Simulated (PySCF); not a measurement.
# Basis and Hamiltonian dependence of the excitation energy of Rn(2+)

Rn(2+) [Xe] 4f14 5d10 6s2 6p4 (3P) → Rn(2+) [Xe] 4f14 5d10 6s2 6p3 6d1 (5D). Calculated with PySCF 2.14 from differences of total energies of unrestricted determinants, without spin-orbit coupling. Values in eV.

```
                                                                               basis    Hamiltonian  functions     UHF     PBE    PBE0  MP2 (valence)  CCSD(T) (valence)
         aug-cc-pVTZ-PP with one added diffuse shell each of d, f type with ECP60MDF            ECP         67  12.250  12.626  12.717         12.640             12.718
                                                                     aug-cc-pVTZ-DK3  spin-free X2C         84  12.320  12.667  12.766         12.711             12.790
                             def2-QZVPPD with the def2 core potential (60 electrons)            ECP         91  12.264  12.635  12.728         12.738             12.834
                                                                        ANO-RCC-VTZP  spin-free X2C         93  14.063  14.333  14.403         14.531             14.610
                                                      aug-cc-pwCVTZ-PP with ECP60MDF            ECP         96  12.260  12.636  12.727         12.688             12.779
aug-cc-pVQZ-PP with one added diffuse shell each of s, p, d, f, g type with ECP60MDF            ECP        117  12.252  12.629  12.721         12.718                n/a
                 aug-cc-pwCVTZ-DK3 with one added diffuse shell each of s, d, f type  spin-free X2C        138  12.331     n/a     n/a            n/a                n/a
```

Frozen in the all-electron rows: valence: [Xe] 4f14 5d10; with a core potential, the same shells as far as they lie outside it.

At UHF, ANO-RCC-VTZP lies more than 0.3 eV from the median of the rows with comparable relativity. Of these, ANO-RCC-VTZP has no diffuse functions of the l that the added or promoted electron needs.

Spin-orbit coupling is strong in these open shells (close to jj coupling), so the scalar numbers refer to model states.
